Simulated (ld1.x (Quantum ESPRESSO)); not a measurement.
**platinum (Pt): TM pseudisation with PBEsol, fully relativistic reference atom.**

* Element: platinum
* Generator: ld1.x (Quantum ESPRESSO) 7.5
* Type: norm-conserving Troullier–Martins (Kleinman–Bylander form)
* Functional: PBEsol
* Relativity: fully relativistic
* Frozen core: [Xe] 4f14
* Valence charge: 10
* Reference configuration: 5d9 6s0 6p1
* Partial waves: 6p (bound): rc 2.35 bohr; 5d (bound): rc 1.60 bohr; 6s (bound, empty): rc 2.30 bohr
* Local potential: the s channel
* Core correction: none

Open shells are filled in proportion to 2j + 1 (rel_dist='average').

All-electron outer shells of the reference configuration (PBEsol, scalar-relativistic, ld1.x):

| shell | level (eV) | outermost node (bohr) | outermost maximum (bohr) |
| --- | --- | --- | --- |
| 4f | -72.17 | – | 0.38 |
| 5p | -58.12 | 0.53 | 0.98 |
| 5d | -8.14 | 0.57 | 1.26 |
| 6s | -7.17 | 1.14 | 2.32 |
| 6p | -1.82 | 1.36 | 3.42 |

Calculated quality:

```json
{"Cutoffs needed": "40 Ry and 70 Ry (the cutoffs (Ry, on a coarse ladder) from which the occupation-weighted sum of valence levels, in a spherical-Bessel basis at the reference potential, stays within 10 and 1 mRy of its value at 400 Ry)", "Ghost test": "no extra level below or beside the all-electron valence levels (p1/2, p3/2, d3/2, d5/2, s, f tested) (spherical-Bessel basis up to 400 Ry, 20 bohr box)", "Largest excitation error": "-240 meV (all-electron minus pseudo) for 5d7 6s0 6p0, out of 7 test configurations"}
```

Generation and tests took about 6.7 s on one core of a shared server CPU.
